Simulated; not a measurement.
A set of 12 reactions (hydrogenolysis), with CCSD(T)/CBS values in kJ/mol:

| reaction | ΔE |
| --- | --- |
| `C[SiH](C)S[SiH2]Cl` + H₂ → `C[SiH2]C` + `S[SiH2]Cl` | 59.7 |
| `NB(Cl)CO` + H₂ → `NBCl` + CH₃OH | -17.5 |
| `[CH3][In]([NH2])[Cl]` + H₂ → `[CH3][InH][Cl]` + NH₃ | -0.9 |
| `[OH][GeH]([OH])[SiH3]` + H₂ → `[OH][GeH2][OH]` + SiH₄ | -9.1 |
| `O[SiH2]O[SiH](O)O` + H₂ → `O[SiH2]O` + `O[SiH2]O` | 122.5 |
| `C[N](C)[Sn]([OH])([N](C)C)[N](C)C` + H₂ → `C[N](C)[SnH]([N](C)C)[N](C)C` + H₂O | 11.6 |
| `O=CS[SiH3]` + H₂ → `C=O` + `[SiH3]S` | -8.5 |
| `[SiH3][GaH][SH]` + H₂ → `[SH][GaH2]` + SiH₄ | 4.0 |
| `FBN([SiH3])[SiH3]` + H₂ → `BF` + `[SiH3]N[SiH3]` | 108.4 |
| `CCCCC(CC)CO` + H₂ → `CCCCCCC` + CH₃OH | -47.0 |
| `C[Se][SiH3]` + H₂ → `C[SeH]` + SiH₄ | 41.2 |
| `BOB(N)Cl` + H₂ → `NBCl` + `BO` | 69.7 |

Isolated molecules relaxed with PBE0-D4/def2-TZVP; ΔE leaves out vibrations. CCSD(T)/CBS adds triple-zeta CCSD(T) − MP2 to the extrapolated MP2 energy (def2 sets, frozen cores). This one scheme is used for every species. DFT in def2-TZVPP. Elements past krypton have def2 core potentials. For Ga, Ge, In, Se, Sn outer-core shells are correlated without core-valence functions, which leaves a few kJ/mol of doubt a bond. Scalar relativity is left out up to krypton. Each species was taken in one conformer, which may not be the lowest.

Problem. Give the mean, mean absolute and largest difference (level minus CCSD(T)/CBS, kJ/mol) for: PBE-D4, r2SCAN-D4, PBE0-D4, ωB97X-V, ωB97M-V, r2SCAN, PBE0, HF/def2-TZVPP, MP2/def2-TZVPP, CCSD/def2-TZVPP, HF/def2-QZVPP, SCS-MP2/def2-QZVPP, MP2/CBS(def2), CCSD/CBS(def2). (Estimate.)

Solution. Computed: 
```csv
level,mean,mean absolute,largest
PBE-D4,2.7,7.1,21.8
r2SCAN-D4,3.5,4.8,18.6
PBE0-D4,-1.5,4.7,-12.7
ωB97X-V,-3.8,3.8,-8.8
ωB97M-V,-2.3,3.0,-9.7
r2SCAN,1.3,4.2,17.1
PBE0,-8.3,8.7,-16.2
HF/def2-TZVPP,-26.5,26.5,-39.6
MP2/def2-TZVPP,2.8,3.7,6.9
CCSD/def2-TZVPP,-8.6,8.6,-14.2
HF/def2-QZVPP,-26.6,26.6,-40.4
SCS-MP2/def2-QZVPP,-2.5,3.3,-8.3
MP2/CBS(def2),5.9,5.9,13.3
CCSD/CBS(def2),-5.4,5.4,-10.4
```

The largest T1 diagnostic in the set is 0.017, for `O=CS[SiH3]` (customary mark 0.02).

CCSD(T)/CBS is a level of theory with its own doubt, and the functionals carry their triple-zeta basis error, so these figures describe this set and don't rank the functionals.

Wall times of runs on species here (2 to 30 atoms): PBE0-D4/def2-TZVPP single point (32 runs), 0.05 to 16 s each on 2 to 11 threads, plus one NVIDIA H100 GPU for 6 of the runs; wB97X-V/def2-TZVPP single point (32 runs), 0.15 to 18 s each on 2 to 11 threads, plus one NVIDIA H100 GPU for 6 of the runs; MP2/def2-QZVPP single point (22 runs), 4.9 to 42 s each on 2 to 11 threads, plus one NVIDIA H100 GPU for 6 of the runs; PBE0-D4/def2-TZVP vibrational analysis (25 runs), 0.15 s to 4 min each on 2 to 4 threads. They ran on various AMD EPYC, Arm Neoverse and Intel Xeon processors (where recorded). Some hosts and some GPUs were shared, so the times are rough. The program was a development build.
